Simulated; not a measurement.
Calculated with an electronic-structure code (gas phase, PBE0-D4/def2-TZVP geometries, no zero-point term in ΔE). CCSD(T)/CBS is the MP2 limit (def2-TZVPP, def2-QZVPP) plus CCSD(T) − MP2 in def2-TZVPP, frozen cores. This one scheme is used for every species. DFT in def2-TZVPP. B3LYP here is the variant with VWN-RPA as its local correlation; programs differ in this. Each species was taken in one conformer, which may not be the lowest.

`C[O][Al]([NH2])[SiH3]` + CH₃OH → `C[O][Al]([NH2])[O]C` + SiH₄  (cleavage of the Al–Si bond)

CCSD(T)/CBS gives -117.5 kJ/mol.

Question: Another level gave -124.9 kJ/mol. Which?
A. B3LYP/def2-TZVPP
B. PBE-D4/def2-TZVPP
C. B2PLYP/def2-TZVPP
D. PBE0/def2-TZVPP

Answer: C. B2PLYP -124.9, PBE0 -101.5, B3LYP -120.9, PBE-D4 -95.1 kJ/mol.

Largest T1 diagnostic among the species: 0.013.

In def2-TZVPP, CCSD(T) changes the Hartree–Fock value by +20.1 kJ/mol (the triples alone add +3.2 kJ/mol) and MP2 changes it by +11.1 kJ/mol. From PBE to PBE0 (25 % exact exchange), in def2-TZVPP and without D4, ΔE moves by −7.0 kJ/mol.

CCSD(T)/CBS has its own doubt, a few kJ/mol and more with outer-core shells, so smaller differences from it don't rank the levels.

Wall times of runs on species here (5 to 14 atoms): PBE-D4/def2-TZVPP single point (4 runs), 0.6 to 3.9 s each; CCSD(T)/def2-TZVPP single point (4 runs), 1 s to 23 min each. They ran on 2 to 4 threads of Arm Neoverse V1 or Arm Neoverse V2 (where recorded). Some hosts were shared, so the times are rough. The program was a development build.
